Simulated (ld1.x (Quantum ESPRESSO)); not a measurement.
# Pseudopotential generation for scandium: ultrasoft, PBEsol, scalar-relativistic.

ld1.x (Quantum ESPRESSO) 7.5 was run on this input:

```
&input
   title='Sc', zed=21., rel=1, dft='PBESOL', iswitch=3,
   config='[Ar] 3d1 4s1.5 4p0.5',
   nld=3, rlderiv=3.65, eminld=-5.0, emaxld=5.0, deld=0.02
 /
 &inputp
   pseudotype=3, tm=.true., lloc=-1, rcloc=3.10,
   nlcc=.true., new_core_ps=.true., rcore=1.30,
   file_pseudopw='Sc.UPF', file_wfcaegen='ae.wfc', file_wfcncgen='nc.wfc', file_beta='beta', file_chi='chi', file_wfcusgen='us.wfc'
 /
6
4S  1  0   1.50   0.00  2.65  3.35  0.0
4S  1  0   0.00   1.30  2.65  3.35  0.0
3P  2  1   6.00   0.00  1.60  1.75  0.0
4P  3  1   0.50   0.00  1.60  1.75  0.0
3D  3  2   1.00   0.00  2.10  2.90  0.0
3D  3  2   0.00   0.10  2.10  2.90  0.0
 &test
   configts(1)='3p6 3d1 4s1.5 4p0.5'
 /
```

Command:

```bash
ld1.x < Sc.in > Sc.out
```

Resulting log (shortened: banner, matrices, multipoles, cross overlaps and the repeated all-electron block are left out):

```
Program LD1 v.7.5
     --------------------------- All-electron run ----------------------------

     Sc
     scalar relativistic calculation

     atomic number is 21.00
     dft =PBESOL   lsd =0 sic =0 latt =0  beta=0.20 tr2=1.0E-14
     Exchange-correlation= PBESOL
                           (   1   4  10   8   0   0   0)
     mesh =1173 r(mesh) = 100.03074 a.u. xmin = -7.00 dx = 0.01250
     1 Ry =  13.60569312 eV, c = 137.03599908

     n l     nl                  e(Ry)          e(Ha)          e(eV)
     1 0     1S 1( 2.00)      -322.8258      -161.4129     -4392.2688
     2 0     2S 1( 2.00)       -34.8617       -17.4308      -474.3171
     2 1     2P 1( 6.00)       -28.5618       -14.2809      -388.6034
     3 0     3S 1( 2.00)        -4.0817        -2.0409       -55.5350
     3 1     3P 1( 6.00)        -2.5139        -1.2570       -34.2040
     3 2     3D 1( 1.00)        -0.2810        -0.1405        -3.8237
     4 0     4S 1( 1.50)        -0.3342        -0.1671        -4.5466
     4 1     4P 1( 0.50)        -0.1290        -0.0645        -1.7546

     final scf error:  7.2E-15 reached in  24 iterations

     Etot =   -1526.190481 Ry,    -763.095241 Ha,  -20764.879338 eV

     Ekin =    1537.566539 Ry,     768.783269 Ha,   20919.658485 eV
     Encl =   -3626.576122 Ry,   -1813.288061 Ha,  -49342.081807 eV
     Eh   =     638.658468 Ry,     319.329234 Ha,    8689.391124 eV
     Exc  =     -75.839366 Ry,     -37.919683 Ha,   -1031.847140 eV

     normalization and overlap integrals

     s(1S/1S) =  1.000000  <r> =   0.0731  <r2> =    0.0072  r(max) =   0.0476
     s(2S/2S) =  1.000000  <r> =   0.3439  <r2> =    0.1400  r(max) =   0.2845
     s(2P/2P) =  1.000000  <r> =   0.3079  <r2> =    0.1171  r(max) =   0.2329
     s(3S/3S) =  1.000000  <r> =   1.0757  <r2> =    1.3354  r(max) =   0.9213
     s(3P/3P) =  1.000000  <r> =   1.1688  <r2> =    1.6112  r(max) =   0.9685
     s(3D/3D) =  1.000000  <r> =   1.8275  <r2> =    4.5631  r(max) =   1.0974
     s(4S/4S) =  1.000000  <r> =   3.6778  <r2> =   15.5357  r(max) =   3.0971
     s(4P/4P) =  1.000000  <r> =   4.9228  <r2> =   28.3098  r(max) =   3.9768

     ------------------------ End of All-electron run ------------------------

     --------------------- Generating US pseudopotential ---------------------

      Generating local potential from pseudized AE potential:
      Matching radius rcloc =   3.1000

      Local pseudo, rcloc= 3.097 Estimated cut-off energy=     2.47 Ry

      Computing core charge for nlcc:

       r > 1.31 : true rho core
      Core charge pseudized with two Bessel functions
      Integrated core pseudo-charge :   2.81

      Wfc   4S  rcut= 2.666  Using Troullier-Martins method
      Wfc-us  4S rcutus= 3.338  Estimated cut-off energy=     4.09 Ry

      Wfc   4S  rcut= 2.666  Using Troullier-Martins method
      Wfc-us  4S rcutus= 3.338  Estimated cut-off energy=     8.37 Ry

      Wfc   3P  rcut= 1.617  Using Troullier-Martins method
      Wfc-us  3P rcutus= 1.743  Estimated cut-off energy=    27.30 Ry

      Wfc   4P  rcut= 1.617  Using Troullier-Martins method
      Wfc-us  4P rcutus= 1.743  Estimated cut-off energy=    49.23 Ry

      Wfc   3D  rcut= 2.076  Using Troullier-Martins method
      Wfc-us  3D rcutus= 2.873  Estimated cut-off energy=    14.10 Ry

      Wfc   3D  rcut= 2.076  Using Troullier-Martins method
      Wfc-us  3D rcutus= 2.873  Estimated cut-off energy=    23.90 Ry

     ------------------- End of pseudopotential generation -------------------

     Computing logarithmic derivative in   3.66654

       Warning: n=2, l=1 expected 0 nodes, found 1
       Setting wfc to zero for this iteration
       (This warning will only be printed once per wavefunction)

     Computing logarithmic derivative in   3.66654
     Computing the partial wave expansion
     R is outside the sphere for l=    0 j= 0.00
     R is outside the sphere for l=    0 j= 0.00
     R is outside the sphere for l=    1 j= 0.00
     R is outside the sphere for l=    1 j= 0.00
     R is outside the sphere for l=    2 j= 0.00
     R is outside the sphere for l=    2 j= 0.00

     ---------------------- Testing the pseudopotential ----------------------

     Sc
     scalar relativistic calculation

     atomic number is 21.00   valence charge is  9.00
     dft =PBESOL   lsd =0 sic =0 latt =0  beta=0.20 tr2=1.0E-14
     mesh =1173 r(mesh) = 100.03074 xmin = -7.00 dx = 0.01250

     n l     nl             e AE (Ry)        e PS (Ry)    De AE-PS (Ry)
     2 1     3P   1( 6.00)       -2.51395       -2.53836        0.02441  !
     3 2     3D   1( 1.00)       -0.28104       -0.30121        0.02017  !
     1 0     4S   1( 1.50)       -0.33417       -0.34624        0.01208  !
     3 1     4P   1( 0.50)       -0.12896       -0.10690       -0.02206  !

     eps = 1.1E-15  iter = 19

     Etot =   -1526.190481 Ry,    -763.095241 Ha,  -20764.879338 eV
     Etotps =   -61.758610 Ry,     -30.879305 Ha,    -840.268702 eV

     Ekin =      21.067647 Ry,      10.533824 Ha,     286.639940 eV
     Encl =     -92.527786 Ry,     -46.263893 Ha,   -1258.904667 eV
     Ehrt =      44.380912 Ry,      22.190456 Ha,     603.833073 eV
     Ecxc =     -13.211764 Ry,      -6.605882 Ha,    -179.755209 eV
     (Ecc =      -2.990366 Ry,      -1.495183 Ha,     -40.685999 eV)
     Epseu=     -21.467619 Ry,     -10.733810 Ha,    -292.081839 eV

     ---------------------- End of pseudopotential test ----------------------
```

Generation and configuration tests took about 1.7 s on one core of a shared server CPU.

Transferability test of the new file with ld1.x, input:

```
&input
   title='Sc', zed=21., rel=1, dft='PBESOL', iswitch=2,
   config='[Ar] 3d1 4s1.5 4p0.5'
 /
 &test
   file_pseudo='Sc.UPF', nconf=8,
   configts(1)='3p6 3d1 4s1.5 4p0.5',
   configts(2)='3p6 3d1 4s2 4p0',
   configts(3)='3p6 3d1 4s1 4p0',
   configts(4)='3p6 3d1 4s0 4p0',
   configts(5)='3p6 3d1 4s0 4p1',
   configts(6)='3p6 3d1 4s0 4p2',
   configts(7)='3p6 3d0 4s2 4p1',
   configts(8)='3p5 3d1 4s2 4p0'
 /
```

```bash
ld1.x < Sc.test.in > Sc.test.out
```

Pseudopotential blocks of its output, shortened (energy terms left out; the distinct warnings before each block abridged to one line each):

```
     Warning: n=2, l=1 expected 0 nodes, found 1
     ---------------------- Testing the pseudopotential ----------------------

     n l     nl             e AE (Ry)        e PS (Ry)    De AE-PS (Ry)
     2 1     3P   1( 6.00)       -2.51395       -2.53836        0.02441  !
     3 2     3D   1( 1.00)       -0.28104       -0.30121        0.02017  !
     1 0     4S   1( 1.50)       -0.33417       -0.34624        0.01208  !
     3 1     4P   1( 0.50)       -0.12896       -0.10690       -0.02206  !

     eps = 1.3E-15  iter = 19

     Etot =   -1526.190481 Ry,    -763.095241 Ha,  -20764.879338 eV
     Etotps =   -61.758610 Ry,     -30.879305 Ha,    -840.268702 eV

     ---------------------- End of pseudopotential test ----------------------

          ---------------------- Testing the pseudopotential ----------------------

     n l     nl             e AE (Ry)        e PS (Ry)    De AE-PS (Ry)
     2 1     3P   1( 6.00)       -2.46576       -2.47190        0.00614  !
     3 2     3D   1( 1.00)       -0.23859       -0.24085        0.00225
     1 0     4S   1( 2.00)       -0.30781       -0.30750       -0.00032
     3 1     4P   1( 0.00)       -0.10661       -0.07695       -0.02966  !

     eps = 1.4E-16  iter =  9

     Etot =   -1526.292070 Ry,    -763.146035 Ha,  -20766.261521 eV
     Etotps =   -61.876034 Ry,     -30.938017 Ha,    -841.866329 eV
     dEtot_ae =      -0.101589 Ry
     dEtot_ps =      -0.117423 Ry,   Delta E=       0.015835 Ry

     ---------------------- End of pseudopotential test ----------------------

          ---------------------- Testing the pseudopotential ----------------------

     n l     nl             e AE (Ry)        e PS (Ry)    De AE-PS (Ry)
     2 1     3P   1( 6.00)       -2.98067       -2.98028       -0.00039
     3 2     3D   1( 1.00)       -0.73345       -0.73278       -0.00067
     1 0     4S   1( 1.00)       -0.71446       -0.71461        0.00015
     3 1     4P   1( 0.00)       -0.46304       -0.40763       -0.05541  !

     eps = 3.3E-15  iter =  9

     Etot =   -1525.784699 Ry,    -762.892350 Ha,  -20759.358392 eV
     Etotps =   -61.368743 Ry,     -30.684372 Ha,    -834.964289 eV
     dEtot_ae =       0.405782 Ry
     dEtot_ps =       0.389867 Ry,   Delta E=       0.015915 Ry

     ---------------------- End of pseudopotential test ----------------------

          Warning: n=3, l=1 expected 1 nodes, found 2
     ---------------------- Testing the pseudopotential ----------------------

     n l     nl             e AE (Ry)        e PS (Ry)    De AE-PS (Ry)
     2 1     3P   1( 6.00)       -3.59010       -3.58047       -0.00963  !
     3 2     3D   1( 1.00)       -1.31185       -1.30624       -0.00561  !
     1 0     4S   1( 0.00)       -1.14970       -1.15079        0.00109
     3 1     4P   1( 0.00)       -0.84764       -0.85485        0.00721  !

     eps = 5.6E-16  iter = 10

     Etot =   -1524.854871 Ry,    -762.427435 Ha,  -20746.707427 eV
     Etotps =   -60.438299 Ry,     -30.219149 Ha,    -822.304948 eV
     dEtot_ae =       1.335611 Ry
     dEtot_ps =       1.320312 Ry,   Delta E=       0.015299 Ry

     ---------------------- End of pseudopotential test ----------------------

          BEWARE! Errors in PS-KS equations
     Warning: n=3, l=2 expected 0 nodes, found 1
     ---------------------- Testing the pseudopotential ----------------------

     n l     nl             e AE (Ry)        e PS (Ry)    De AE-PS (Ry)
     2 1     3P   1( 6.00)       -3.06871       -3.58047        0.51176  !
     3 2     3D   1( 1.00)       -0.80967       -1.30624        0.49657  !
     1 0     4S   1( 0.00)       -0.75859       -0.98616        0.22758  !
     3 1     4P   1( 1.00)       -0.50700       -0.43143       -0.07557  !

     eps = 7.3E-15  iter = 22

     Etot =   -1525.533173 Ry,    -762.766587 Ha,  -20755.936205 eV
     Etotps =   -60.869725 Ry,     -30.434863 Ha,    -828.174803 eV
     dEtot_ae =       0.657308 Ry
     dEtot_ps =       0.888885 Ry,   Delta E=      -0.231577 Ry

     ---------------------- End of pseudopotential test ----------------------

          ---------------------- Testing the pseudopotential ----------------------

     n l     nl             e AE (Ry)        e PS (Ry)    De AE-PS (Ry)
     2 1     3P   1( 6.00)       -2.64810       -2.62928       -0.01882  !
     3 2     3D   1( 1.00)       -0.39785       -0.40962        0.01178  !
     1 0     4S   1( 0.00)       -0.39975       -0.42581        0.02606  !
     3 1     4P   1( 2.00)       -0.18356       -0.17101       -0.01255  !

     eps = 4.7E-15  iter = 44

     Etot =   -1525.874331 Ry,    -762.937165 Ha,  -20760.577889 eV
     Etotps =   -61.385591 Ry,     -30.692795 Ha,    -835.193513 eV
     dEtot_ae =       0.316151 Ry
     dEtot_ps =       0.373019 Ry,   Delta E=      -0.056869 Ry

     ---------------------- End of pseudopotential test ----------------------

          BEWARE! Errors in PS-KS equations
     ---------------------- Testing the pseudopotential ----------------------

     n l     nl             e AE (Ry)        e PS (Ry)    De AE-PS (Ry)
     2 1     3P   1( 6.00)       -2.89442       -3.40589        0.51147  !
     3 2     3D   1( 0.00)       -0.58196       -0.58196        0.00000
     1 0     4S   1( 2.00)       -0.42963       -0.82837        0.39874  !
     3 1     4P   1( 1.00)       -0.18409       -0.18409        0.00000

     eps = 6.4E-15  iter = 23

     Etot =   -1526.035661 Ry,    -763.017830 Ha,  -20762.772894 eV
     Etotps =   -61.431459 Ry,     -30.715729 Ha,    -835.817578 eV
     dEtot_ae =       0.154821 Ry
     dEtot_ps =       0.327152 Ry,   Delta E=      -0.172331 Ry

     ---------------------- End of pseudopotential test ----------------------

          ---------------------- Testing the pseudopotential ----------------------

     n l     nl             e AE (Ry)        e PS (Ry)    De AE-PS (Ry)
     2 1     3P   1( 5.00)       -3.46728       -3.53473        0.06746  !
     3 2     3D   1( 1.00)       -1.12548       -1.16029        0.03480  !
     1 0     4S   1( 2.00)       -0.84854       -0.84278       -0.00576  !
     3 1     4P   1( 0.00)       -0.55657       -0.55657        0.00000

     eps = 1.1E-15  iter = 14

     Etot =   -1523.344695 Ry,    -761.672348 Ha,  -20726.160446 eV
     Etotps =   -58.889353 Ry,     -29.444676 Ha,    -801.230462 eV
     dEtot_ae =       2.845786 Ry
     dEtot_ps =       2.869258 Ry,   Delta E=      -0.023472 Ry

     ---------------------- End of pseudopotential test ----------------------
```
